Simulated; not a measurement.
C4H11GaO, SMILES `CC(C)(C)[O][GaH2]`, 17 atoms. Charge 0, multiplicity 1. Correlated methods include outer-core shells of Ga, which these sets cover unevenly. Scalar relativity is left out up to krypton. All runs use 4 threads of an Arm Neoverse V2 on a shared host. Correlated methods freeze the cores.

(1) How many basis functions does each run have, and how long does it take? RKS PBE-QIDH (frozen core)/def2-TZVPP energy; RKS ωB97M-V/def2-QZVPP energy; RKS BHLYP-D4/def2-TZVPP energy; RHF-CCSD(T)/def2-SVP energy; RKS ωB97M-V/def2-SVP energy; RKS r2SCAN-D4/def2-TZVPP energy and forces; RHF-MP2/def2-TZVPP energy; RKS PBE0-D4/def2-SVP energy; RKS B97M-V/def2-TZVPP energy; RKS PBE0-D4/def2-QZVPP energy; RKS PBE0-D4/def2-TZVP relaxation (20 steps); direct RPA on PBE orbitals/def2-TZVPP energy. (Estimate.)

Results:

(1) The calculation gave: Other jobs shared the machine, so times are rough.

| level | job | functions | wall time | peak host memory (GiB) |
| --- | --- | --- | --- | --- |
| RKS PBE0-D4/def2-SVP | energy | 157 | 2.3 s | 0.52 |
| RKS BHLYP-D4/def2-TZVPP | energy | 357 | 7.5 s | 1.5 |
| RKS ωB97M-V/def2-SVP | energy | 157 | 9 s | 0.69 |
| RKS r2SCAN-D4/def2-TZVPP | energy and forces | 357 | 10 s | 0.69 |
| RHF-MP2/def2-TZVPP | energy | 357 | 10 s | 1.4 |
| direct RPA on PBE orbitals/def2-TZVPP | energy | 357 | 14 s | 1.5 |
| RKS PBE-QIDH (frozen core)/def2-TZVPP | energy | 357 | 15 s | 1.5 |
| RKS B97M-V/def2-TZVPP | energy | 357 | 20 s | 0.79 |
| RKS PBE0-D4/def2-QZVPP | energy | 704 | 24 s | 3.8 |
| RHF-CCSD(T)/def2-SVP | energy | 157 | 45 s | 1.6 |
| RKS ωB97M-V/def2-QZVPP | energy | 704 | 47 s | 4.6 |
| RKS PBE0-D4/def2-TZVP | relaxation (20 steps) | 269 | 2.3 min | 1 |
